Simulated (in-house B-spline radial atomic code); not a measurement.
Whole-atom quantities along the 63-electron series, configuration [Kr] 4d10 4f14 5s2 5p1. Breit and QED terms are first order and not part of the total energy; the density at the nucleus is averaged over the nuclear charge. Computed with an all-electron radial atomic-structure program (B-spline basis): Dirac-Hartree-Fock, average of the configuration, finite nuclei.

For ions that NIST doesn't list, the configuration is carried over from the isoelectronic series.

```json
{"ion": "Md38+", "Z": "101", "E/Z² (Eh)": "-3.4384", "Σ<r²> (bohr²)": "4.4409", "n(0)/Z³ (bohr⁻³)": "11.042", "Lamb diamagnetic shielding (ppm)": "15800.6", "repulsion over attraction": "0.1022", "Breit energy (eV)": "1390.97", "self-energy (eV)": "1402.35", "vacuum polarisation (eV)": "-384.85", "Dirac less non-relativistic energy (Eh)": "-3749.91"}
{"ion": "No39+", "Z": "102", "E/Z² (Eh)": "-3.4577", "Σ<r²> (bohr²)": "4.2969", "n(0)/Z³ (bohr⁻³)": "11.664", "Lamb diamagnetic shielding (ppm)": "16093.6", "repulsion over attraction": "0.10089", "Breit energy (eV)": "1443.18", "self-energy (eV)": "1468.86", "vacuum polarisation (eV)": "-410.34", "Dirac less non-relativistic energy (Eh)": "-3938.46"}
{"ion": "Lr40+", "Z": "103", "E/Z² (Eh)": "?", "Σ<r²> (bohr²)": "?", "n(0)/Z³ (bohr⁻³)": "?", "Lamb diamagnetic shielding (ppm)": "?", "repulsion over attraction": "?", "Breit energy (eV)": "?", "self-energy (eV)": "?", "vacuum polarisation (eV)": "?", "Dirac less non-relativistic energy (Eh)": "?"}
{"ion": "Rf41+", "Z": "104", "E/Z² (Eh)": "-3.4966", "Σ<r²> (bohr²)": "4.0284", "n(0)/Z³ (bohr⁻³)": "12.972", "Lamb diamagnetic shielding (ppm)": "16699.4", "repulsion over attraction": "0.098287", "Breit energy (eV)": "1552.66", "self-energy (eV)": "1611.82", "vacuum polarisation (eV)": "-466.5", "Dirac less non-relativistic energy (Eh)": "-4340.92"}
{"ion": "Db42+", "Z": "105", "E/Z² (Eh)": "-3.5164", "Σ<r²> (bohr²)": "3.9031", "n(0)/Z³ (bohr⁻³)": "13.729", "Lamb diamagnetic shielding (ppm)": "17013.8", "repulsion over attraction": "0.096988", "Breit energy (eV)": "1610.12", "self-energy (eV)": "1688.86", "vacuum polarisation (eV)": "-497.75", "Dirac less non-relativistic energy (Eh)": "-4556.16"}
{"ion": "Sg43+", "Z": "106", "E/Z² (Eh)": "?", "Σ<r²> (bohr²)": "?", "n(0)/Z³ (bohr⁻³)": "?", "Lamb diamagnetic shielding (ppm)": "?", "repulsion over attraction": "?", "Breit energy (eV)": "?", "self-energy (eV)": "?", "vacuum polarisation (eV)": "?", "Dirac less non-relativistic energy (Eh)": "?"}
{"ion": "Bh44+", "Z": "107", "E/Z² (Eh)": "-3.5567", "Σ<r²> (bohr²)": "3.6686", "n(0)/Z³ (bohr⁻³)": "15.409", "Lamb diamagnetic shielding (ppm)": "17667.1", "repulsion over attraction": "0.094397", "Breit energy (eV)": "1730.78", "self-energy (eV)": "1855.62", "vacuum polarisation (eV)": "-567.16", "Dirac less non-relativistic energy (Eh)": "-5016.34"}
```

Q: Fill in the row of Lr40+.

A: E/Z² (Eh): -3.477; Σ<r²> (bohr²): 4.1596; n(0)/Z³ (bohr⁻³): 12.266; Lamb diamagnetic shielding (ppm): 16392.5; repulsion over attraction: 0.09959; Breit energy (eV): 1497.02; self-energy (eV): 1538.58; vacuum polarisation (eV): -437.33; Dirac less non-relativistic energy (Eh): -4135.

Q: Fill in the row of Sg43+.

A: E/Z² (Eh): -3.5364; Σ<r²> (bohr²): 3.7833; n(0)/Z³ (bohr⁻³): 14.54; Lamb diamagnetic shielding (ppm): 17336.2; repulsion over attraction: 0.095692; Breit energy (eV): 1669.47; self-energy (eV): 1770.02; vacuum polarisation (eV): -531.24; Dirac less non-relativistic energy (Eh): -4781.14.

Q: With what power of Z does the column «vacuum polarisation (eV)» change over this range?

A: A fit of the logarithm of its size against log Z from Z = 101 to 107 has slope 6.72.

Timing: 14 timed runs behind this took 0.07 to 1.1 s of wall time each (median 0.47 s), on one thread (processor not recorded).
